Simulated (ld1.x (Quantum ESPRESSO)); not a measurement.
# Pseudopotential generation for magnesium: TM semilocal, Wu–Cohen, non-relativistic.

| Item | Value |
| --- | --- |
| Element | magnesium |
| Generator | ld1.x (Quantum ESPRESSO) 7.5 |
| Type | norm-conserving Troullier–Martins (semilocal form) |
| Functional | Wu–Cohen |
| Relativity | non-relativistic |
| Frozen core | [He] |
| Valence charge | 10 |
| Reference configuration | 2s2 2p6 3s1 3p0 (charge +1) |
| Partial waves | 2p (bound): rc 0.75 bohr; 2s (bound): rc 0.65 bohr |
| Local potential | the s channel |
| Core correction | a·sin(br)/r model core, default radius (core density twice the valence density) |

Occupied shells without a wave of their own: 3s. They enter only through the test configuration that unscreens the potential, and ld1.x also counts them in the model core charge.

All-electron outer shells of the reference configuration (Wu–Cohen, non-relativistic, ld1.x):

| shell | level (eV) | outermost node (bohr) | outermost maximum (bohr) |
| --- | --- | --- | --- |
| 2s | -88.46 | 0.18 | 0.55 |
| 2p | -55.76 | – | 0.48 |
| 3s | -11.27 | 0.90 | 2.41 |
| 3p | -7.01 | 0.94 | 2.94 |

Q: Estimate the cutoffs (Ry, on a coarse ladder) from which the occupation-weighted sum of valence levels, in a spherical-Bessel basis at the reference potential, stays within 10 and 1 mRy of its value at 400 Ry.

A: 300 Ry and over 300 Ry.

Q: Tests: 2s2 2p6 3s2 3p0; 2s2 2p6 3s0 3p0; 2s2 2p6 3s1.5 3p0; 2s2 2p6 3s0 3p1; 2s2 2p5 3s2 3p0; 2s2 2p6 3s0 3p2; 2s2 2p6 3s1 3p1. Which has the largest error in its energy relative to the reference configuration, and how large is it?

A: 2s2 2p6 3s0 3p0, with -374 meV (all-electron minus pseudo) on +14.76 eV.

ld1.x takes every shell without a wave as core, so the model core holds the 3s electrons as well and exchange and correlation see them twice. This cancels in the reference configuration, but the file is broken for other ones, and its errors say nothing about a proper core correction.

Timing: the run behind this took 0.77 s of wall time on one thread (processor not recorded).
